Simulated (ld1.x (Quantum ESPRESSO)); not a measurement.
**PBE TM dataset for manganese (Mn), scalar-relativistic all-electron reference.**

ld1.x (Quantum ESPRESSO) 7.5 input, shortened:

```
&input
   title='Mn', zed=25., rel=1, dft='PBE', iswitch=3,
   config='[Ar] 3d5 4s1.75 4p0.25'
 /
 &inputp
   pseudotype=2, tm=.true., lloc=1,
   nlcc=.true.
 /
3
4S  1  0   1.75   0.00  2.00  2.00  0.0
3D  3  2   5.00   0.00  1.35  1.35  0.0
4P  2  1   0.25   0.00  2.35  2.35  0.0
 &test
   configts(1)='3d5 4s1.75 4p0.25'
 /
```

All-electron outer shells of the reference configuration (PBE, scalar-relativistic, ld1.x):

```json
{"shell": "3s", "level (eV)": "-86.31", "outermost node (bohr)": "0.34", "outermost maximum (bohr)": "0.74"}
{"shell": "3p", "level (eV)": "-55.03", "outermost node (bohr)": "0.31", "outermost maximum (bohr)": "0.75"}
{"shell": "3d", "level (eV)": "-7.19", "outermost node (bohr)": "–", "outermost maximum (bohr)": "0.76"}
{"shell": "4s", "level (eV)": "-5.38", "outermost node (bohr)": "1.05", "outermost maximum (bohr)": "2.51"}
{"shell": "4p", "level (eV)": "-1.58", "outermost node (bohr)": "1.16", "outermost maximum (bohr)": "3.38"}
```

Question: Does this generation succeed?

Answer: No. ld1.x (Quantum ESPRESSO) 7.5 stopped with "run_pseudo: Errors in PS-KS equation": the pseudo-atom solver did not find the valence states with the expected number of nodes, which is the usual sign of a ghost state.

Cost: the calculation behind this lasted 0.35 s of wall time on one thread (processor not recorded).
